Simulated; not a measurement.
Pu LXXXIII, 12 electrons, occupied as [Ne] 3s2.

Method: scalar-relativistic Kohn-Sham, SCAN, spin-polarised, spherical densities, finite nucleus; meta-GGA in the generalised Kohn-Sham scheme; Fermi nuclear charge, rms radius 5.8948 fm; computed with a radial shooting solver on a logarithmic mesh with Libxc functionals.

Energy parts (eV):
| part | energy |
|---|---|
| total | -543310.10 |
| kinetic | 682728.17 |
| electron-nucleus | -1255586.21 |
| Hartree | 35015.46 |
| exchange-correlation | -5467.52 |

Orbitals (lengths in bohr, moments of r in powers of bohr; <r^-3> diverges for s and p1/2; r(max) is where P^2 peaks; r(90%) holds 90 % of the orbital's charge):
| orbital | occ. | eigenvalue (eV) | <r^4> | r(max) | <r^-3> | r(90%) |
|---|---|---|---|---|---|---|
| 1s | 2 | -130617.3 | 1.741e-07 | 0.007813 | - | 0.0245 |
| 2s | 2 | -30992.04 | 0.00002227 | 0.04643 | - | 0.0855 |
| 2p | 6 | -26977.87 | 0.00002019 | 0.03979 | 53670 | 0.0835 |
| 3s | 2 | -12636.52 | 0.0006041 | 0.1264 | - | 0.194 |

The highest occupied level is 3s at -12636.5 eV. The density falls to 0.001 e/bohr^3 at r = 0.40 bohr.

Empty levels of this run are not shown, since the potential may be unsettled where no density lies.

Run time: the calculation behind this needed 0.12 s of wall time on one thread (processor not recorded).
